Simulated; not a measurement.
A set of 12 reactions (ligand exchange), with CCSD(T)/CBS values in kJ/mol:

```tsv
reaction	ΔE
`BN([SiH3])[SiH2]F` + `CO[SiH](O)O` → `CO[SiH](O)O[SiH3]` + `BN[SiH2]F`	-63.6
`[SiH3][CH]1[NH][GeH2]1` + `N[SiH](N)N` → `N[SiH](N)N[SiH3]` + `[CH2]1[NH][GeH2]1`	-48.8
`CN[SiH](N)F` + `N[SiH](N)Cl` → `N[Si@H](F)N[Si@@H](N)Cl` + CH₃NH₂	-3.0
`C[BH][GaH][CH3]` + `BNC` → `BN(C)BC` + `[CH3][GaH2]`	-111.7
`O=C1OC1[SiH3]` + `[OH][In]([OH])[Cl]` → `[OH][In]([Cl])[O][SiH3]` + `O=C1CO1`	-104.7
`[SiH3]C#CC=S` + `OC(O)(O)O` → `OC(O)(O)O[SiH3]` + `C#CC=S`	-41.2
`CB(N)C[SiH3]` + `CO[SiH2]S` → `CO[SiH2]S[SiH3]` + `CB(C)N`	-62.3
`[OH][Ti]([F])([F])[SH]` + `O=C/C=C\O` → `[OH][Ti-]1([F])([F])[O]C=CC=[O+]1` + H₂S	-78.7
`N[SiH3]` + `C=CNC` → `C=CN(C)[SiH3]` + NH₃	-15.6
`[OH][Ge][F]` + HCl → `[OH][Ge][Cl]` + H–F	-8.1
`[SiH3][GeH]1[CH2][S]1` + `C/N=C\N` → `C/N=C/N[SiH3]` + `[CH2]1[S][GeH2]1`	-33.0
`[SiH3]B[CH2][InH2]` + `OBF` → `FB[O][InH2]` + `CB[SiH3]`	-12.4
```

Computed with an electronic-structure code on PBE0-D4/def2-TZVP structures; ΔE is electronic, products minus reactants. CCSD(T)/CBS adds triple-zeta CCSD(T) − MP2 to the extrapolated MP2 energy (def2 sets, frozen cores). This one scheme is used for every species. Double bonds are as drawn, so ΔE can hold a change between cis and trans. Functionals use def2-TZVPP. B3LYP here is the variant with VWN-RPA as its local correlation; programs differ in this. def2 core potentials past Kr. For Ga, Ge, In, Ti outer-core shells are correlated without core-valence functions, which leaves a few kJ/mol of doubt a bond. Scalar relativity is left out up to krypton. Each species was taken in one conformer, which may not be the lowest.

Problem. Give the mean, mean absolute and largest difference (level minus CCSD(T)/CBS, kJ/mol) for: PBE-D4, r2SCAN-D4, B3LYP-D4, ωB97X-V, ωB97M-V, PBE, r2SCAN, B3LYP, HF/def2-TZVPP, MP2/def2-TZVPP, SCS-MP2/def2-TZVPP, CCSD/def2-TZVPP, SCS-MP2/def2-QZVPP, MP2/CBS(def2). (Estimate.)

Solution. The program gave:
```json
{"level": "PBE-D4", "mean": "8.7", "mean absolute": "8.8", "largest": "26.5"}
{"level": "r2SCAN-D4", "mean": "2.2", "mean absolute": "4.2", "largest": "9.4"}
{"level": "B3LYP-D4", "mean": "-0.4", "mean absolute": "3.6", "largest": "-13.7"}
{"level": "ωB97X-V", "mean": "-0.5", "mean absolute": "4.5", "largest": "-18.3"}
{"level": "ωB97M-V", "mean": "0.0", "mean absolute": "3.6", "largest": "6.7"}
{"level": "PBE", "mean": "10.3", "mean absolute": "10.3", "largest": "32.7"}
{"level": "r2SCAN", "mean": "2.8", "mean absolute": "4.9", "largest": "11.6"}
{"level": "B3LYP", "mean": "2.2", "mean absolute": "8.1", "largest": "-23.2"}
{"level": "HF/def2-TZVPP", "mean": "-11.4", "mean absolute": "16.2", "largest": "-51.9"}
{"level": "MP2/def2-TZVPP", "mean": "0.4", "mean absolute": "4.0", "largest": "15.6"}
{"level": "SCS-MP2/def2-TZVPP", "mean": "-1.6", "mean absolute": "4.6", "largest": "9.1"}
{"level": "CCSD/def2-TZVPP", "mean": "-1.7", "mean absolute": "4.0", "largest": "-9.6"}
{"level": "SCS-MP2/def2-QZVPP", "mean": "-1.9", "mean absolute": "4.2", "largest": "8.8"}
{"level": "MP2/CBS(def2)", "mean": "0.4", "mean absolute": "4.0", "largest": "14.4"}
```

The largest T1 diagnostic in the set is 0.024, for `[OH][Ti]([F])([F])[SH]` (customary mark 0.02).

CCSD(T)/CBS is a level of theory with its own doubt, and the functionals carry their triple-zeta basis error, so these figures describe this set and don't rank the functionals.

Wall-clock times of runs on species here (2 to 15 atoms): PBE-D4/def2-TZVPP single point (48 runs), 0.2 to 12 s each on 2 to 4 threads, plus one NVIDIA H100 GPU for 3 of the runs; B3LYP-D4/def2-TZVPP single point (48 runs), 0.25 to 12 s each on 2 to 4 threads, plus one NVIDIA H100 GPU for 3 of the runs; wB97X-V/def2-TZVPP single point (48 runs), 0.4 to 15 s each on 2 to 4 threads, plus one NVIDIA H100 GPU for 3 of the runs; CCSD(T)/def2-QZVPP single point (10 runs), 0.75 to 80 s each on 2 to 4 threads, plus one NVIDIA H100 GPU for 4 of the runs; PBE0-D4/def2-TZVP relaxation (48 runs), 0.6 s to 3.7 min each on 2 to 4 threads, plus one NVIDIA H100 GPU for 5 of the runs; PBE0-D4/def2-TZVP vibrational analysis (37 runs), 1.2 s to 4.7 min each on 2 to 4 threads, plus one NVIDIA H100 GPU for 2 of the runs. They ran on various AMD EPYC, Arm Neoverse and Intel Xeon processors (where recorded). Some hosts and some GPUs were shared, so the times are rough. The program was a development build.
